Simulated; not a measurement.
All-electron atom: Lv I in [Rn] 5f14 6d10 7s1 7p4 7d1 (a chosen configuration; the ground configuration is not known). All-electron calculation, scalar-relativistic Kohn-Sham, SCAN, spin-polarised, spherical densities, finite nucleus; open shells are filled with parallel spins first (spin-orbit coupling, left out, can overturn this in heavy ions); meta-GGA in the generalised Kohn-Sham scheme; Fermi nuclear charge, rms radius 6.12 fm (estimated from 0.836 A^(1/3) + 0.57 fm). Program: a radial shooting solver on a logarithmic mesh with Libxc functionals.

Local quantities along the radius. ELF = 1/(1 + alpha^2) is the electron localisation function; alpha = (tau - tau_W)/tau_unif compares the Pauli kinetic energy density with that of the uniform gas (summed over spins). tau is taken from the large components.

```
   r/bohr * ELF (the largest magnitude, 1, reaches the edge; | marks zero)
0.0004332 |                                                      *
 0.000616 |                                                      *
0.0008759 |                                                      *
 0.001246 |                                                      *
 0.001757 |                                                      *
 0.002498 |                                                      *
 0.003552 |                                                     *
 0.005051 |                                                   *
 0.007182 |                                         *
  0.01021 |                      *
  0.01452 |                   *
  0.02065 |                                  *
  0.02912 |                                         *
  0.04141 |                           *
  0.05888 |                    *
  0.08372 |                                     *
    0.119 |                         *
   0.1693 |                         *
   0.2407 |                                    *
   0.3422 |               *
   0.4828 |                                   *
   0.6865 |                         *
   0.9761 |                            *
    1.388 |                            *
    1.973 |                    *
    2.806 |                             *
     3.99 |              *
    5.673 | *
    8.003 |  *
    11.38 | *
    16.18 *
    23.01 *
```

On this mesh the ELF has minima near r = 0.012, 0.049, 0.14, 0.34, 0.82, 2.0 bohr, which separate the shells, and maxima near 0.029 (0.76), 0.084 (0.68), 0.24 (0.68), 0.48 (0.65), 1.2 (0.59), 2.8 (0.54).

The run behind this took 0.5 s of wall time on one thread of Intel Xeon Platinum 8559C. The host was shared, so the time is rough.
